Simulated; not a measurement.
`BN(C)CC` + `N#CO` → `BOC#N` + `CCNC` at 400 K and 1 bar (ligand exchange at a B–N bond).

Isolated molecules relaxed with PBE0-D4/def2-TZVP; ΔE leaves out vibrations. CBS: MP2 limit from def2 TZ/QZ plus the TZ coupled-cluster correction, frozen cores. This one scheme is used for every species. One conformer a species, not always the lowest.

```json
{"species": "`BN(C)CC`", "CCSD(T)/CBS energy (Eh)": "-199.69839", "H − E (kJ/mol)": "382.8", "S (J/(mol·K))": "358.6"}
{"species": "`N#CO`", "CCSD(T)/CBS energy (Eh)": "-168.48100", "H − E (kJ/mol)": "73.4", "S (J/(mol·K))": "255.2"}
{"species": "`BOC#N`", "CCSD(T)/CBS energy (Eh)": "-193.90056", "H − E (kJ/mol)": "110.7", "S (J/(mol·K))": "293.4"}
{"species": "`CCNC`", "CCSD(T)/CBS energy (Eh)": "-174.26710", "H − E (kJ/mol)": "345.0", "S (J/(mol·K))": "331.8"}
```

H − E and S are ideal-gas, rigid-rotor, harmonic terms from PBE0-D4/def2-TZVP, for one conformer and one mirror image of each species. 1 Eh = 2625.50 kJ/mol, R = 8.31446 J/(mol·K).

**Question.** By hand: ΔE, ΔH, ΔS and ΔG.

**Answer.** ΔE = (-193.90056) + (-174.26710) − (-199.69839) − (-168.48100) = 0.01173 Eh = 30.8 kJ/mol. Δ(H − E) = 110.7 + 345.0 − 382.8 − 73.4 = -0.5, so ΔH = 30.3 kJ/mol. ΔS = 293.4 + 331.8 − 358.6 − 255.2 = 11.4 J/(mol·K). ΔG = 30.3 − 400 × (11.4)/1000 = 25.7 kJ/mol.

**Question.** By hand: the equilibrium constant, and the temperature at which ΔG would vanish if ΔH and ΔS stayed fixed.

**Answer.** log₁₀ K = −ΔG/(RT ln 10) = -3.4. ΔG = 0 at ΔH/ΔS = 2658 K, far beyond where these terms or the molecules hold.

The number of gas molecules stays the same, so ΔS is small and ΔH decides. A doubt of 5 kJ/mol in ΔE shifts log₁₀ K by 0.7 here. Other conformers and mirror images would add mixing entropy, several J/(mol·K) or more a flexible species. These are equilibria of isolated gas molecules and say nothing of rates. Largest T1 diagnostic: 0.016 (customary marks: 0.02 for closed shells, 0.045 for open ones).

Wall times of runs on species here (4 to 15 atoms): PBE0-D4/def2-TZVP relaxation (4 runs), 15 to 60 s each; PBE0-D4/def2-TZVP vibrational analysis (4 runs), 22 s to 17 min each. They ran on 2 to 4 threads of various AMD EPYC, Arm Neoverse and Intel Xeon processors (where recorded). Some hosts were shared, so the times are rough. The program was a development build.
